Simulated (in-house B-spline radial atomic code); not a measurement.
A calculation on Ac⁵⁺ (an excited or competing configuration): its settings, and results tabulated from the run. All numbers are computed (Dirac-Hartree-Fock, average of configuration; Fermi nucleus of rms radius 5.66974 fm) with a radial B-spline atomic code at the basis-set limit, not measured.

Command:
```bash
python run_scf.py task.json out
```
Settings (nuclear radius in fm, mass in u):
```
Z                89
configuration    [Xe] 4f14 5d10 6s1 6p4 7f1
hamiltonian      dirac
method           hf
spin_polarised   False
nucleus          fermi
rms_radius       5.66974
atomic_mass      227.02775
speed_of_light   137.035999084
```

Output (hartree, bohr):
```
 radial grid: 74 intervals, B-splines of order 8, outer radius 42.9825 bohr

 iter        energy (Eh)    residual
    1      -25747.957315    1.45e+00
    2      -25753.957900    1.87e-01
    3      -25754.391501    6.42e-02
    4      -25754.436583    2.39e-02
    5      -25754.444219    5.10e-03
    6      -25754.444619    1.04e-03
    7      -25754.444635    1.94e-04
    8      -25754.444635    2.16e-05
    9      -25754.444635    5.44e-07

 total energy                    -25754.44464
 kinetic                           30963.7531
 electron-nucleus                 -65776.0225
 electron-electron                  9057.8248

 first-order corrections (not in the total)
   Gaunt                            37.2303
   retardation                      -3.9357
   frequency dependence             -0.8514
   self-energy                      29.3955
   Uehling                          -6.9772
   Wichmann-Kroll                    0.3571
   recoil                            0.0360

 orbital      occ     eigenvalue          <r>       <r^2>       <1/r>     <1/r^2>       r_max    small
 1s1/2      2.000     -3953.4093    0.0143322 0.000287322      115.58     35607.9    0.008619  1.18e-01
 2s1/2      2.000      -737.5805    0.0594299  0.00425377     29.0299      5495.7     0.05102  2.76e-02
 2p1/2      2.000      -709.4683     0.048395  0.00295886     28.9401     1743.46     0.03678  2.77e-02
 2p3/2      4.000      -589.8876    0.0581761  0.00412507     21.9194     659.179     0.04529  2.37e-02
 3s1/2      2.000      -188.5418     0.154441    0.027455     10.6084     1289.45      0.1437  9.45e-03
 3p1/2      2.000      -175.8307     0.145525   0.0248056     10.5039     422.304      0.1334  9.39e-03
 3p3/2      4.000      -148.2252     0.163111   0.0309439     8.66127     162.612      0.1503  8.24e-03
 3d3/2      4.000      -128.0014     0.141178   0.0233988     8.54371     91.8795      0.1161  8.10e-03
 3d5/2      6.000      -122.3526     0.146426   0.0250436     8.15855     82.0137      0.1207  7.80e-03
 4s1/2      2.000       -50.1228     0.337315    0.128501     4.52324     343.467      0.3209  3.35e-03
 4p1/2      2.000       -44.4209     0.336597    0.128974     4.41242     111.388      0.3175  3.25e-03
 4p3/2      4.000       -37.2569     0.370857     0.15626     3.80109     43.8952      0.3499  2.85e-03
 4d3/2      4.000       -28.0740     0.369748    0.157594     3.61092     23.6829       0.339  2.63e-03
 4d5/2      6.000       -26.7352     0.380437    0.166597     3.47682     21.1647      0.3487  2.52e-03
 5s1/2      2.000       -12.9519     0.719706    0.578382     1.94909     81.1118      0.6776  9.94e-04
 5p1/2      2.000       -10.7198     0.752012    0.634272      1.8422      25.114      0.7002  9.12e-04
 5p3/2      4.000        -9.1101     0.826072    0.764744     1.62672     10.1041      0.7683  7.83e-04
 4f5/2      6.000       -14.6497      0.37513    0.165352     3.18191     12.3238      0.3007  2.16e-03
 4f7/2      8.000       -14.3166     0.380549    0.170014     3.13155     11.8988      0.3051  2.11e-03
 5d3/2      4.000        -5.7044     0.933807    0.987729     1.40978     4.73754      0.8397  6.12e-04
 5d5/2      6.000        -5.4634     0.961421     1.04639     1.36099     4.22717       0.864  5.80e-04
 6s1/2      1.000        -3.8099      1.54275     2.64293    0.857816     17.9679       1.447  2.64e-04
 6p1/2      1.333        -3.0441      1.68509     3.15785    0.777649     5.16176       1.567  2.22e-04
 6p3/2      2.667        -2.7235      1.84276     3.76825     0.69776     2.12075       1.719  1.88e-04
 7f5/2      0.429        -0.6213      6.29935      44.783    0.220861    0.145204       6.647  3.40e-05
 7f7/2      0.571        -0.6193      6.32353     45.1256    0.219978    0.142867       6.675  3.37e-05
```

Time taken, with all properties: 1.9 s on 1 thread of Intel(R) Xeon(R) 6975P-C, with other jobs on the host.

For the Dirac Hamiltonian the kinetic term is c α·p + (β - 1)c².
